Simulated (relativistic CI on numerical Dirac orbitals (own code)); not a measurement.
# Level scheme of W⁸⁺

Computed by Dirac-Coulomb-Breit CI, orbitals from a KLI potential per configuration, a model potential for QED, unscaled Slater integrals (own radial code, finite nucleus).

CI space (outside the closed core [Kr] 4d10): 4f14 5s2 5p4, 4f13 5s2 5p5, 4f14 5s 5p5, 4f14 5s2 5p3 5d, 4f13 5s2 5p4 5d, 4f14 5s 5p4 5d, 4f14 5s2 5p3 5f, 4f13 5s2 5p4 6s, 4f14 5s2 5p3 6s, 4f14 5s2 5p3 5g, 4f14 5s 5p4 5f, 4f13 5s2 5p4 6p, 4f14 5s2 5p3 6p, 4f13 5s2 5p4 5f, 4f14 5s 5p4 5g, 4f14 5p5 5d, 4f14 5s2 5p2 5d 6p, 4f13 5s2 5p4 6d, 4f14 5p6, 4f13 5p6 5d, 4f14 5s2 5p2 5d2, 4f14 5s2 5p 5d3, 4f13 5s2 5p2 5d3, 4f14 5s 5p2 5d3, 4f14 5s2 5p 5d2 5f, 4f14 5s2 5p2 5d 6s, 4f14 5s2 5p 5d2 6s, 4f13 5s2 5p2 5d2 6s, 4f14 5s 5p2 5d2 6s, 4f14 5s2 5p 5d 5f 6s. Double excitations out of closed p, d and f shells are left out; levels of such configurations are missing from the list, as are those of other unlisted configurations, and high levels can miss mixing partners. These lack a partner that the ground configuration has and come out too high: 4f13 5s2 5p4 6s, 4f13 5s2 5p4 6p, 4f13 5s2 5p4 5f, 4f13 5s2 5p4 6d, 4f14 5s2 5p3 5g.

The lowest level is 4f14 5s2 5p4 3P_2, with 71 % of that term; Hund's rules for 4f14 5s2 5p4 give 3P with J = 2, in agreement.

| No. | Configuration | Term | J | E (cm⁻¹) | % | Next component (%) | Lifetime (s) | jj configuration (%) |
| --- | --- | --- | --- | --- | --- | --- | --- | --- |
| 1 | 4f14 5s2 5p4 | 3P | 2 | 0 | 71 | 25 1D |  | 5p3/2^2 (95) |
| 2 | 4f14 5s2 5p4 | 1S | 0 | 25619 | 51 | 46 3P | 5.85e-01 | 5p3/2^2 (96) |
| 3 | 4f13 5s2 5p5 | 3F | 4 | 26516 | 81 | 10 3G |  | 4f7/2^7 5p3/2^3 (96) |
| 4 | 4f13 5s2 5p5 | 1F | 3 | 27360 | 58 | 29 3D |  | 4f7/2^7 5p3/2^3 (97) |
| 5 | 4f13 5s2 5p5 | 3G | 5 | 31518 | 100 |  | 3.77e+00 | 4f7/2^7 5p3/2^3 (100) |
| 6 | 4f13 5s2 5p5 | 3F | 3 | 41961 | 61 | 17 3G | 1.27e-02 | 4f5/2^5 4f7/2^8 5p3/2^3 (97) |
| 7 | 4f13 5s2 5p5 | 1D | 2 | 42604 | 55 | 21 3F |  | 4f7/2^7 5p3/2^3 (86) |
| 8 | 4f13 5s2 5p5 | 3D | 2 | 48440 | 56 | 44 3F | 9.00e-03 | 4f5/2^5 4f7/2^8 5p3/2^3 (90) |
| 9 | 4f13 5s2 5p5 | 3G | 4 | 55255 | 53 | 47 1G | 4.86e-03 | 4f5/2^5 4f7/2^8 5p3/2^3 (96) |
| 10 | 4f13 5s2 5p5 | 3D | 1 | 57190 | 100 |  | 1.62e-02 | 4f5/2^5 4f7/2^8 5p3/2^3 (100) |
| 11 | 4f14 5s2 5p4 | 3P | 1 | 85568 | 98 | 1 4f14 5s 5p4 5d 3P | 8.27e-05 | 5p1/2 5p3/2^3 (98) |
| 12 | 4f14 5s2 5p4 | 1D | 2 | 100684 | 68 | 22 3P | 1.35e-04 | 5p1/2 5p3/2^3 (89) |
| 13 | 4f13 5s2 5p5 | 3D | 3 | 128161 | 63 | 24 3F | 6.33e-05 | 4f7/2^7 5p1/2 5p3/2^4 (99) |
| 14 | 4f13 5s2 5p5 | 1G | 4 | 130981 | 44 | 37 3G | 5.98e-05 | 4f7/2^7 5p1/2 5p3/2^4 (99) |
| 15 | 4f13 5s2 5p5 | 3G | 3 | 141483 | 77 | 16 1F | 6.52e-05 | 4f5/2^5 4f7/2^8 5p1/2 5p3/2^4 (100) |
| 16 | 4f13 5s2 5p5 | 1D | 2 | 152903 | 43 | 30 3F | 5.47e-05 | 4f5/2^5 4f7/2^8 5p1/2 5p3/2^4 (94) |
| 17 | 4f14 5s2 5p4 | 3P | 0 | 196894 | 51 | 46 1S | 2.48e-05 | 5p3/2^4 (95) |
| 18 | 4f14 5s 5p5 | 3P° | 2 | 325143 | 68 | 21 4f14 5s2 5p3 5d 3P° | 7.59e-10 | 5s 5p3/2^3 (68) |
| 19 | 4f14 5s 5p5 | 3P° | 1 | 342523 | 25 | 19 4f14 5s2 5p3 5d 3P° | 7.26e-10 | 5p3/2 5d3/2 (49) |
| 20 | 4f14 5s2 5p3 5d | 5D° | 0 | 353900 | 34 | 31 3P° | 1.49e-08 | 5p3/2 5d3/2 (67) |
| 21 | 4f14 5s2 5p3 5d | 3F° | 2 | 355029 | 31 | 26 3D° | 1.24e-09 | 5p3/2 5d3/2 (80) |
| 22 | 4f14 5s2 5p3 5d | 5D° | 3 | 356951 | 26 | 22 3F° | 1.07e-09 | 5p3/2 5d3/2 (61) |
| 23 | 4f13 5s2 5p4 5d | 5D° | 4 | 358420 | 65 | 21 3F° | 1.74e-09 | 4f7/2^7 5p3/2^2 5d3/2 (78) |
| 24 | 4f13 5s2 5p4 5d | 3D° | 3 | 362826 | 41 | 38 5P° | 5.18e-09 | 4f7/2^7 5p3/2^2 5d3/2 (78) |
| 25 | 4f14 5s2 5p3 5d | 5D° | 4 | 364152 | 28 | 26 3F° | 2.03e-09 | 5p3/2 5d5/2 (62) |
| 26 | 4f13 5s2 5p4 5d | 5F° | 5 | 367203 | 42 | 28 5G° | 4.80e-09 | 4f7/2^7 5p3/2^2 5d3/2 (80) |
| 27 | 4f13 5s2 5p4 5d | 3G° | 3 | 367616 | 48 | 13 3F° | 1.38e-09 | 4f7/2^7 5p3/2^2 5d3/2 (78) |
| 28 | 4f13 5s2 5p4 5d | 5H° | 6 | 367813 | 42 | 21 3H° | 2.42e-08 | 4f7/2^7 5p3/2^2 5d3/2 (80) |
| 29 | 4f14 5s2 5p3 5d | 5D° | 1 | 369132 | 14 | 14 4f13 5s2 5p4 5d 3P° | 1.86e-10 | 4f7/2^7 5p3/2^2 5d3/2 (33) |
| 30 | 4f13 5s2 5p4 5d | 3G° | 4 | 369335 | 23 | 16 5G° | 4.45e-09 | 4f7/2^7 5p3/2^2 5d3/2 (65) |
| 31 | 4f13 5s2 5p4 5d | 5H° | 5 | 369774 | 33 | 30 3H° | 5.32e-09 | 4f7/2^7 5p3/2^2 5d3/2 (87) |
| 32 | 4f13 5s2 5p4 5d | 5H° | 7 | 370871 | 48 | 28 5I° |  | 4f7/2^7 5p3/2^2 5d5/2 (56) |
| 33 | 4f13 5s2 5p4 5d | 3P° | 2 | 371070 | 19 | 16 5S° | 1.34e-09 | 4f7/2^7 5p3/2^2 5d3/2 (59) |
| 34 | 4f13 5s2 5p4 5d | 5D° | 3 | 373786 | 29 | 16 3D° | 1.81e-09 | 4f7/2^7 5p3/2^2 5d5/2 (38) |
| 35 | 4f13 5s2 5p4 5d | 3D° | 2 | 374132 | 23 | 20 3F° | 5.72e-10 | 4f7/2^7 5p3/2^2 5d3/2 (61) |
| 36 | 4f13 5s2 5p4 5d | 5G° | 6 | 374287 | 60 | 17 3H° | 1.76e-08 | 4f7/2^7 5p3/2^2 5d5/2 (53) |
| 37 | 4f13 5s2 5p4 5d | 3G° | 4 | 374511 | 33 | 14 3F° | 9.93e-10 | 4f7/2^7 5p3/2^2 5d3/2 (68) |
| 38 | 4f13 5s2 5p4 5d | 3S° | 1 | 376165 | 29 | 24 3P° | 6.04e-10 | 4f7/2^7 5p3/2^2 5d3/2 (78) |
| 39 | 4f13 5s2 5p4 5d | 5F° | 5 | 377103 | 34 | 27 3G° | 1.07e-07 | 4f7/2^7 5p3/2^2 5d5/2 (50) |
| 40 | 4f13 5s2 5p4 5d | 5F° | 4 | 377186 | 26 | 21 3G° | 1.90e-09 | 4f7/2^7 5p3/2^2 5d5/2 (51) |
| 41 | 4f13 5s2 5p4 5d | 3F° | 2 | 377309 | 24 | 15 5S° | 1.16e-09 | 4f7/2^7 5p3/2^2 5d3/2 (44) |
| 42 | 4f13 5s2 5p4 5d | 5G° | 3 | 377958 | 25 | 22 3F° | 2.07e-09 | 4f7/2^7 5p3/2^2 5d3/2 (47) |
| 43 | 4f13 5s2 5p4 5d | 5I° | 8 | 378378 | 79 | 20 3K° |  | 4f7/2^7 5p3/2^2 5d5/2 (97) |
| 44 | 4f13 5s2 5p4 5d | 3P° | 0 | 378783 | 50 | 22 1S° | 3.15e-08 | 4f7/2^7 5p3/2^2 5d3/2 (53) |
| 45 | 4f13 5s2 5p4 5d | 3D° | 1 | 378818 | 52 | 15 3P° | 1.80e-09 | 4f7/2^7 5p3/2^2 5d5/2 (51) |
| 46 | 4f13 5s2 5p4 5d | 3G° | 3 | 381154 | 28 | 18 5H° | 1.07e-09 | 4f5/2^5 4f7/2^8 5p3/2^2 5d3/2 (67) |
| 47 | 4f13 5s2 5p4 5d | 3P° | 0 | 381874 | 56 | 22 5D° | 1.03e-08 | 4f7/2^7 5p3/2^2 5d5/2 (77) |
| 48 | 4f13 5s2 5p4 5d | 3P° | 2 | 382016 | 24 | 16 5P° | 4.30e-10 | 4f7/2^7 5p3/2^2 5d3/2 (37) |
| 49 | 4f13 5s2 5p4 5d | 3I° | 7 | 383300 | 61 | 13 3K° |  | 4f7/2^7 5p3/2^2 5d3/2 (57) |
| 50 | 4f13 5s2 5p4 5d | 3P° | 1 | 383577 | 39 | 16 3D° | 9.41e-10 | 4f7/2^7 5p3/2^2 5d5/2 (44) |
| 51 | 4f13 5s2 5p4 5d | 5G° | 2 | 383753 | 22 | 21 3F° | 3.17e-09 | 4f5/2^5 4f7/2^8 5p3/2^2 5d3/2 (46) |
| 52 | 4f13 5s2 5p4 5d | 3H° | 4 | 386056 | 20 | 18 5G° | 5.71e-09 | 4f5/2^5 4f7/2^8 5p3/2^2 5d3/2 (62) |
| 53 | 4f13 5s2 5p4 5d | 5G° | 2 | 386398 | 21 | 18 3P° | 1.49e-09 | 4f5/2^5 4f7/2^8 5p3/2^2 5d3/2 (37) |
| 54 | 4f13 5s2 5p4 5d | 3D° | 3 | 387123 | 26 | 18 3F° | 4.93e-10 | 4f7/2^7 5p3/2^2 5d5/2 (50) |
| 55 | 4f13 5s2 5p4 5d | 5P° | 1 | 387231 | 31 | 15 3D° | 6.78e-10 | 4f5/2^5 4f7/2^8 5p3/2^2 5d3/2 (45) |
| 56 | 4f13 5s2 5p4 5d | 5H° | 7 | 387909 | 58 | 37 3I° |  | 4f7/2^7 5p3/2^2 5d5/2 (97) |
| 57 | 4f13 5s2 5p4 5d | 3D° | 3 | 388124 | 33 | 21 3F° | 9.30e-10 | 4f7/2^7 5p3/2^2 5d5/2 (50) |
| 58 | 4f13 5s2 5p4 5d | 3H° | 5 | 388336 | 31 | 20 1H° | 6.62e-08 | 4f7/2^7 5p3/2^2 5d3/2 (32) |
| 59 | 4f13 5s2 5p4 5d | 3H° | 6 | 388791 | 34 | 21 1I° | 5.76e-09 | 4f7/2^7 5p3/2^2 5d5/2 (56) |
| 60 | 4f13 5s2 5p4 5d | 3D° | 2 | 389049 | 24 | 12 3P° | 1.14e-09 | 4f5/2^5 4f7/2^8 5p3/2^2 5d3/2 (36) |
| 61 | 4f13 5s2 5p4 5d | 3H° | 6 | 390133 | 44 | 41 5G° | 6.36e-09 | 4f7/2^7 5p3/2^2 5d5/2 (71) |
| 62 | 4f13 5s2 5p4 5d | 3D° | 2 | 390854 | 30 | 20 3P° | 7.27e-10 | 4f5/2^5 4f7/2^8 5p3/2^2 5d3/2 (42) |
| 63 | 4f13 5s2 5p4 5d | 3F° | 4 | 391132 | 27 | 20 3G° | 3.30e-09 | 4f5/2^5 4f7/2^8 5p3/2^2 5d3/2 (78) |
| 64 | 4f13 5s2 5p4 5d | 5F° | 3 | 391278 | 24 | 19 3D° | 1.64e-09 | 4f5/2^5 4f7/2^8 5p3/2^2 5d3/2 (59) |
| 65 | 4f13 5s2 5p4 5d | 3G° | 5 | 391582 | 29 | 23 5F° | 3.65e-09 | 4f7/2^7 5p3/2^2 5d5/2 (72) |
| 66 | 4f13 5s2 5p4 5d | 3F° | 4 | 392221 | 28 | 20 1G° | 4.11e-09 | 4f7/2^7 5p3/2^2 5d3/2 (40) |
| 67 | 4f13 5s2 5p4 5d | 5D° | 0 | 392225 | 48 | 35 3P° | 3.41e-08 | 4f5/2^5 4f7/2^8 5p3/2^2 5d3/2 (56) |
| 68 | 4f13 5s2 5p4 5d | 5D° | 1 | 392321 | 40 | 17 3P° | 3.63e-09 | 4f5/2^5 4f7/2^8 5p3/2^2 5d3/2 (51) |
| 69 | 4f13 5s2 5p4 5d | 3P° | 2 | 392826 | 28 | 23 5F° | 2.31e-09 | 4f7/2^7 5p3/2^2 5d3/2 (50) |
| 70 | 4f13 5s2 5p4 5d | 3F° | 2 | 393291 | 28 | 20 5F° | 8.92e-10 | 4f5/2^5 4f7/2^8 5p3/2^2 5d3/2 (61) |

Energies count from the lowest computed level; ° marks odd parity; lifetimes are radiative, by E1, M1, E2 decay to levels of this space only; some are left blank where a channel outside the calculation adds to the decay or the decay crosses a small, uncertain gap. Filled j subshells are mostly left out of the jj labels.

The mean weight of the leading LS term, summed over parents, in these 70 levels is 43 %, and that of the leading jj configuration (from the same eigenvectors) 68 %, so jj coupling describes them better and the LS labels are nominal.

At this charge configurations can still be misplaced by up to about 7 % of their energy. Levels and lines within the n = 5 or 6 shells can be off by up to 10 % or somewhat more, and those that change n by about 2 %, since core polarisation is missing. Levels that differ in their count of f electrons can be misplaced by several ten thousand cm⁻¹, since the correlation energy of f electrons is missing or only estimated; rates across such gaps can be off by orders of magnitude.

LS names give the leading component of a level, which can be under half, so a name can repeat, a term be missing and a line seem to break the LS rules.

The run behind this took 15 s on one thread of Intel Xeon 6975P-C (Granite Rapids). The host was shared with other jobs.
